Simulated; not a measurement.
`CC(C)[Si]O` + H₂ → `O[SiH]` + `CCC`  (hydrogenolysis of the Si–C bond)

Program: an electronic-structure code. Geometries: PBE0-D4/def2-TZVP. ΔE: electronic, gas phase. CBS: MP2 limit from def2 TZ/QZ plus the TZ coupled-cluster correction, frozen cores. This one scheme is used for every species. Functionals use def2-TZVPP. Each species was taken in one conformer, which may not be the lowest.

```
             level  ΔE (kJ/mol)
      CAM-B3LYP-D4        -32.7
             BHLYP        -48.4
SCS-MP2/def2-TZVPP        -31.9
    MP2/def2-QZVPP        -19.3
```

Q: What does CCSD(T)/CBS give? (Best estimate.)

A: The calculation gave: -26.1 kJ/mol. The listed levels differ from it by -6.6, -22.3, -5.8, 6.8 kJ/mol.

Largest T1 diagnostic among the species: 0.016.

From r2SCAN to r2SCAN0 (25 % exact exchange), in def2-TZVPP and without D4, ΔE moves by −4.5 kJ/mol. At CCSD(T), def2-SVP lies −15.6 kJ/mol from the extrapolated value and def2-TZVPP −3.6 kJ/mol.

CCSD(T)/CBS has its own doubt, a few kJ/mol and more with outer-core shells, so smaller differences from it don't rank the levels.

Wall times of runs on species here (2 to 13 atoms): CCSD(T)/def2-SVP single point (4 runs), 0.1 to 5 s each; PBE0-D4/def2-TZVP vibrational analysis (4 runs), 0.15 s to 2.5 min each. They ran on 2 to 4 threads of Arm Neoverse V2 (where recorded). Some hosts were shared with other jobs. The program was a development build.
